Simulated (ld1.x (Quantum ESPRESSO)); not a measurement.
Li: ultrasoft pseudisation with LDA (PZ), non-relativistic reference atom.

Input for ld1.x (Quantum ESPRESSO) 7.5:

```
&input
   title='Li', zed=3., rel=0, dft='PZ', iswitch=3,
   config='[He] 2s1 2p0 3d-2',
   nld=3, rlderiv=4.70, eminld=-6.0, emaxld=5.0, deld=0.02
 /
 &inputp
   pseudotype=3, tm=.true., lloc=-2, rcloc=2.35,
   nlcc=.false.,
   which_augfun='PSQ', rmatch_augfun_nc=.true.,
   file_pseudopw='Li.UPF', file_wfcaegen='ae.wfc', file_wfcncgen='nc.wfc', file_beta='beta', file_chi='chi', file_wfcusgen='us.wfc'
 /
6
1S  1  0   2.00   0.00  1.10  1.25  0.0
2S  2  0   1.00   0.00  1.10  1.25  0.0
2P  2  1   0.00   0.00  4.00  4.35  0.0
2P  2  1   0.00   1.90  4.00  4.35  0.0
3D  3  2  -2.00  -0.20  3.10  4.05  0.0
3D  3  2  -2.00   1.40  3.10  4.05  0.0
 &test
   configts(1)='1s2 2s1 2p0'
 /
```

Command:

```bash
ld1.x < Li.in > Li.out
```

Resulting log (shortened: banner, matrices, multipoles, cross overlaps and the repeated all-electron block are left out):

```
Program LD1 v.7.5
     --------------------------- All-electron run ----------------------------

     Li

     atomic number is  3.00
     dft =PZ   lsd =0 sic =0 latt =0  beta=0.20 tr2=1.0E-14
     Exchange-correlation= PZ
                           (   1   1   0   0   0   0   0)
     mesh =1017 r(mesh) =  99.62247 a.u. xmin = -7.00 dx = 0.01250
     1 Ry =  13.60569312 eV

     n l     nl                  e(Ry)          e(Ha)          e(eV)
     1 0     1S 1( 2.00)        -3.7556        -1.8778       -51.0971
     2 0     2S 1( 1.00)        -0.2114        -0.1057        -2.8766
     2 1     2P 1( 0.00)        -0.0829        -0.0415        -1.1284

     final scf error:  4.8E-15 reached in  14 iterations

     Etot =     -14.668179 Ry,      -7.334090 Ha,    -199.570746 eV

     Ekin =      14.473224 Ry,       7.236612 Ha,     196.918245 eV
     Encl =     -33.820459 Ry,     -16.910229 Ha,    -460.150785 eV
     Eh   =       7.981468 Ry,       3.990734 Ha,     108.593401 eV
     Exc  =      -3.302412 Ry,      -1.651206 Ha,     -44.931607 eV

     normalization and overlap integrals

     s(1S/1S) =  1.000000  <r> =   0.5888  <r2> =    0.4766  r(max) =   0.3638
     s(2S/2S) =  1.000000  <r> =   3.9315  <r2> =   18.4457  r(max) =   3.1233
     s(2P/2P) =  1.000000  <r> =   5.0084  <r2> =   30.9506  r(max) =   3.9114

     ------------------------ End of All-electron run ------------------------

     --------------------- Generating US pseudopotential ---------------------

      Generating local potential from pseudized AE potential:
      Matching radius rcloc =   2.3500
      Enforcing V''(0)=0 (lloc=-2)

      Local pseudo, rcloc= 2.343 Estimated cut-off energy=     5.31 Ry
      Wfc-us  1S rcutus= 1.254  Estimated cut-off energy=    32.89 Ry
      Wfc-us  2S rcutus= 1.254  Estimated cut-off energy=    71.59 Ry
      Wfc-us  2P rcutus= 4.377  Estimated cut-off energy=     3.95 Ry
      Wfc-us  2P rcutus= 4.377  Estimated cut-off energy=     6.06 Ry
      Wfc-us  3D rcutus= 4.061  Estimated cut-off energy=    13.28 Ry
      Wfc-us  3D rcutus= 4.061  Estimated cut-off energy=    10.21 Ry

      Problem with multipole  3  1:  5  2 l3=  3      0.0000114
      Problem with multipole  4  1:  5  2 l3=  3     -0.0000116
      Problem with multipole  5  2:  5  2 l3=  2      0.0000145
      Problem with multipole  5  2:  5  2 l3=  4      0.0001330
      Problem with multipole  5  2:  6  2 l3=  4      0.0000458

     Q pseudized with Bessel functions
     Expected ecutrho=     299.2228 due to l1=  0   l2=  2

     ------------------- End of pseudopotential generation -------------------

     Computing logarithmic derivative in   4.68871
     Computing logarithmic derivative in   4.68871
     Computing the partial wave expansion
     R is outside the sphere for l=    0 j= 0.00
     R is outside the sphere for l=    0 j= 0.00
     R is outside the sphere for l=    1 j= 0.00
     R is outside the sphere for l=    1 j= 0.00
     R is outside the sphere for l=    2 j= 0.00
     R is outside the sphere for l=    2 j= 0.00

     ---------------------- Testing the pseudopotential ----------------------

     Li

     atomic number is  3.00   valence charge is  3.00
     dft =PZ   lsd =0 sic =0 latt =0  beta=0.20 tr2=1.0E-14
     mesh =1017 r(mesh) =  99.62247 xmin = -7.00 dx = 0.01250

     n l     nl             e AE (Ry)        e PS (Ry)    De AE-PS (Ry)
     1 0     1S   1( 2.00)       -3.75556       -3.75556        0.00000
     2 0     2S   1( 1.00)       -0.21143       -0.21143        0.00000
     2 1     2P   1( 0.00)       -0.08294       -0.08294        0.00000

     eps = 9.8E-17  iter =  1

     Etot =     -14.668179 Ry,      -7.334090 Ha,    -199.570746 eV
     Etotps =   -14.210247 Ry,      -7.105123 Ha,    -193.340260 eV

     Ekin =       4.630841 Ry,       2.315420 Ha,      63.005801 eV
     Encl =     -13.552331 Ry,      -6.776165 Ha,    -184.388851 eV
     Ehrt =       7.438664 Ry,       3.719332 Ha,     101.208179 eV
     Ecxc =      -3.042618 Ry,      -1.521309 Ha,     -41.396926 eV
     Epseu=      -9.684803 Ry,      -4.842402 Ha,    -131.768463 eV

     ---------------------- End of pseudopotential test ----------------------
```

The ghost test of this file was not conclusive. Its overlap operator is not positive definite in a basis up to 400 Ry (lowest eigenvalue d -0.03), so the file is unfit for use: the generalised eigenproblem breaks down once the basis is large enough, and its test numbers describe a broken file.

Generation and configuration tests took about 1.1 s on one core of a shared server CPU.

Transferability test of the new file with ld1.x, input:

```
&input
   title='Li', zed=3., rel=0, dft='PZ', iswitch=2,
   config='[He] 2s1 2p0 3d-2'
 /
 &test
   file_pseudo='Li.UPF', nconf=7,
   configts(1)='1s2 2s1 2p0',
   configts(2)='1s2 2s0 2p0',
   configts(3)='1s2 2s0.5 2p0',
   configts(4)='1s2 2s0 2p1',
   configts(5)='1s1 2s1 2p0',
   configts(6)='1s2 2s1 2p0', lsdts(6)=1,
   configts(7)='1s2 2s0.5 2p0', lsdts(7)=1
 /
```

```bash
ld1.x < Li.test.in > Li.test.out
```

Pseudopotential blocks of its output, shortened (energy terms left out; the distinct warnings before each block abridged to one line each):

```
     ---------------------- Testing the pseudopotential ----------------------

     n l     nl             e AE (Ry)        e PS (Ry)    De AE-PS (Ry)
     1 0     1S   1( 2.00)       -3.75556       -3.75556        0.00000
     2 0     2S   1( 1.00)       -0.21143       -0.21143        0.00000
     2 1     2P   1( 0.00)       -0.08294       -0.08294        0.00000

     eps = 9.8E-17  iter =  1

     Etot =     -14.668179 Ry,      -7.334090 Ha,    -199.570746 eV
     Etotps =   -14.210247 Ry,      -7.105123 Ha,    -193.340260 eV

     ---------------------- End of pseudopotential test ----------------------

          Warning: convergence not achieved
     Warning: n=1, l=0 expected 0 nodes, found 1
     ---------------------- Testing the pseudopotential ----------------------

     n l     nl             e AE (Ry)        e PS (Ry)    De AE-PS (Ry)
     1 0     1S   1( 2.00)       -4.37927       -4.37721       -0.00205
     2 0     2S   1( 0.00)       -0.47987       -0.47970       -0.00017
     2 1     2P   1( 0.00)       -0.33591       -0.34050        0.00459

     eps = 9.7E-08  iter =201

     Etot =     -14.283124 Ry,      -7.141562 Ha,    -194.331807 eV
     Etotps =   -13.824630 Ry,      -6.912315 Ha,    -188.093676 eV
     dEtot_ae =       0.385055 Ry
     dEtot_ps =       0.385617 Ry,   Delta E=      -0.000562 Ry

     ---------------------- End of pseudopotential test ----------------------

          ---------------------- Testing the pseudopotential ----------------------

     n l     nl             e AE (Ry)        e PS (Ry)    De AE-PS (Ry)
     1 0     1S   1( 2.00)       -4.04095       -4.04028       -0.00067
     2 0     2S   1( 0.50)       -0.39109       -0.39109       -0.00000
     2 1     2P   1( 0.00)       -0.24727       -0.24817        0.00090

     eps = 8.2E-15  iter =  5

     Etot =     -14.517923 Ry,      -7.258961 Ha,    -197.526404 eV
     Etotps =   -14.059991 Ry,      -7.029995 Ha,    -191.295922 eV
     dEtot_ae =       0.150256 Ry
     dEtot_ps =       0.150256 Ry,   Delta E=       0.000000 Ry

     ---------------------- End of pseudopotential test ----------------------

          BEWARE! Errors in PS-KS equations
     Warning: n=2, l=0 expected 1 nodes, found 2
     Warning: n=2, l=1 expected 0 nodes, found 2
     ---------------------- Testing the pseudopotential ----------------------

     n l     nl             e AE (Ry)        e PS (Ry)    De AE-PS (Ry)
     1 0     1S   1( 2.00)       -3.86150       -3.84966       -0.01184  !
     2 0     2S   1( 0.00)       -0.24574       -0.24574        0.00000
     2 1     2P   1( 1.00)       -0.11633       -0.11586       -0.00047

     eps = 9.3E-31  iter = 19

     Etot =     -14.539310 Ry,      -7.269655 Ha,    -197.817388 eV
     Etotps =    -7.815186 Ry,      -3.907593 Ha,    -106.331029 eV
     dEtot_ae =       0.128869 Ry
     dEtot_ps =       6.395060 Ry,   Delta E=      -6.266191 Ry

     ---------------------- End of pseudopotential test ----------------------
```

The test run then stopped with an error in chargeps: “negative rho”.
